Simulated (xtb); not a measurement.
C$_{6}$H$_{13}$N$_{2}$, charge -1, singlet, from a rough starting geometry (a state made from the parent by changing its charge); GFN2-xTB run with xtb.

xtb was given this input:
```
$ xtb mol.xyz --gfn 2 --chrg -1 --opt vtight --json

# file mol.xyz
21

C      2.99765881    -0.32162917     0.35102848
C      1.70176713     0.52752795    -0.06767644
N      1.48459854     1.76010514    -0.21553833
N      0.56383780    -0.51048228    -0.14624429
C     -0.79543802    -0.11848021    -0.15449027
C     -1.03639168     0.78771167    -1.33099108
C     -1.18364483     0.69648650     1.18866038
C     -1.80765606    -1.32160603    -0.13071355
H      2.89786684    -0.68322669     1.22767744
H      3.86079253     0.47033501     0.24767424
H      3.10163689    -1.03177354    -0.48365152
H      0.72227323    -1.22170403     0.54997012
H     -2.02655496     1.24694944    -1.37177294
H     -0.29576071     1.56189195    -1.26103163
H     -0.83819793     0.25765454    -2.21462478
H     -2.08186412     1.08565898     1.18190001
H     -0.40572775     1.51580326     1.16135906
H     -0.97533090     0.07884853     2.00630498
H     -1.53481081    -1.91976297    -1.07420938
H     -2.79952838    -0.98385300    -0.22144301
H     -1.64955957    -1.87126136     0.67981865
```

Predict the main parts of the log of this xtb run.


```
   ID    Z sym.   atoms
    1    6 C      1, 2, 5-8
    2    7 N      3, 4
    3    1 H      9-21

           -------------------------------------------------
          |                Calculation Setup                |
           -------------------------------------------------

           -------------------------------------------------
          |                 G F N 2 - x T B                 |
           -------------------------------------------------

          ...................................................
          :                      SETUP                      :
          :.................................................:
          :  # basis functions                  45          :
          :  # atomic orbitals                  45          :
          :  # shells                           29          :
          :  # electrons                        48          :
          :  max. iterations                   250          :
          :  Hamiltonian                  GFN2-xTB          :
          :  restarted?                      false          :
          :  GBSA solvation                  false          :
          :  PC potential                    false          :
          :  electronic temp.          300.0000000     K    :
          :  accuracy                    1.0000000          :
          :  -> integral cutoff          0.2500000E+02      :
          :  -> integral neglect         0.1000000E-07      :
          :  -> SCF convergence          0.1000000E-05 Eh   :
          :  -> wf. convergence          0.1000000E-03 e    :
          :  Broyden damping             0.4000000          :
          :  net charge                         -1          :
          :  unpaired electrons                  0          :
          ...................................................

 iter      E             dE          RMSdq      gap      omega  full diag
   1    -25.7138826 -0.257139E+02  0.324E+00    3.41       0.0  T
   2    -25.7837877 -0.699050E-01  0.190E+00    3.22       1.0  T
   3    -25.7849028 -0.111507E-02  0.102E+00    3.21       1.0  T
   4    -25.7828510  0.205180E-02  0.522E-01    2.82       1.0  T
   5    -25.7873370 -0.448605E-02  0.163E-01    2.98       1.0  T
   6    -25.7875183 -0.181307E-03  0.697E-02    2.96       1.0  T
   7    -25.7875307 -0.123737E-04  0.142E-02    2.97       1.5  T
   8    -25.7875326 -0.190946E-05  0.476E-03    2.97       4.6  T
[...]
 * total energy  :   -25.4429737 Eh     change       -0.1702622E-05 Eh
 * total energy  :   -25.4429759 Eh     change       -0.2268959E-05 Eh
 * total energy  :   -25.4429771 Eh     change       -0.1152788E-05 Eh
 * total energy  :   -25.4429780 Eh     change       -0.8901844E-06 Eh
 * total energy  :   -25.4429777 Eh     change        0.3075960E-06 Eh
 * total energy  :   -25.4429783 Eh     change       -0.6324459E-06 Eh
 * total energy  :   -25.4429784 Eh     change       -0.1490642E-06 Eh
 * total energy  :   -25.4429786 Eh     change       -0.1479261E-06 Eh
 * total energy  :   -25.4429788 Eh     change       -0.1806908E-06 Eh
 * total energy  :   -25.4429789 Eh     change       -0.1554570E-06 Eh
 * total energy  :   -25.4429791 Eh     change       -0.1399568E-06 Eh
 * total energy  :   -25.4429791 Eh     change       -0.2969408E-08 Eh
   *** GEOMETRY OPTIMIZATION CONVERGED AFTER 22 ITERATIONS ***
         :: total energy             -25.442979073454 Eh    ::
[...]
     1   6 C    3.963 --    10 H    0.989    11 H    0.985     9 H    0.982
                             2 C    0.902
     2   6 C    3.937 --     3 N    2.201     1 C    0.902     4 N    0.810
     3   7 N    2.549 --     2 C    2.201     4 N    0.159
     4   7 N    3.054 --     5 C    1.024    12 H    0.964     2 C    0.810
                             3 N    0.159
     5   6 C    3.986 --     4 N    1.024     6 C    0.994     8 C    0.979
                             7 C    0.975
     6   6 C    3.986 --     5 C    0.994    15 H    0.988    13 H    0.988
                            14 H    0.948
     7   6 C    3.993 --    18 H    0.988    16 H    0.987    17 H    0.979
                             5 C    0.975
     8   6 C    3.994 --    19 H    0.988    20 H    0.988    21 H    0.987
                             5 C    0.979
     9   1 H    0.999 --     1 C    0.982
    10   1 H    0.999 --     1 C    0.989
    11   1 H    0.999 --     1 C    0.985
    12   1 H    0.994 --     4 N    0.964
    13   1 H    1.000 --     6 C    0.988
    14   1 H    0.991 --     6 C    0.948
    15   1 H    1.000 --     6 C    0.988
    16   1 H    1.000 --     7 C    0.987
    17   1 H    0.997 --     7 C    0.979
    18   1 H    1.000 --     7 C    0.988
    19   1 H    1.000 --     8 C    0.988
    20   1 H    1.000 --     8 C    0.988
    21   1 H    1.000 --     8 C    0.987
 ---------------------------------------------------------------------------

Topologies differ in total number of bonds
Writing topology from bond orders to xtbtopo.mol

molecular dipole:
                 x           y           z       tot (Debye)
 q only:       -2.207      -1.447       0.270
   full:       -2.233      -2.144       0.728       8.082
molecular quadrupole (traceless):
                xx          xy          yy          xz          yz          zz
 q only:       -7.999      -7.340      -0.388       0.670       1.078       8.387
  q+dip:       -5.168     -10.013      -3.341       1.897       0.962       8.509
   full:       -5.190     -10.006      -4.007       1.767       1.004       9.196

optimized geometry written to: xtbopt.xyz

           -------------------------------------------------
          | TOTAL ENERGY              -25.442979073454 Eh   |
          | GRADIENT NORM               0.000051683565 Eh/α |
          | HOMO-LUMO GAP               3.520239700602 eV   |
           -------------------------------------------------
```
